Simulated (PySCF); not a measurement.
Level of theory: M06-2X/def2-TZVP // PBE0-D3(BJ)/def2-SVP in PySCF. All species are isolated molecules in the gas phase. One relaxed conformer stands for a flexible species; it need not be the lowest. 

Reference species: [Al(CH3)3(S(CH3)2)] (neutral, multiplicity 1).

```yaml
HOMO: -8.11 eV
S1 oscillator strength: 0.000
```

Changed species: [Al(CH3)3(H2S)] (adduct with H2S; the reference has adduct with S(CH3)2).

Q: What does the change do to the HOMO and S1 oscillator strength?

A: the HOMO decreases by 0.18 eV, to -8.29 eV; the S1 oscillator strength hardly moves.
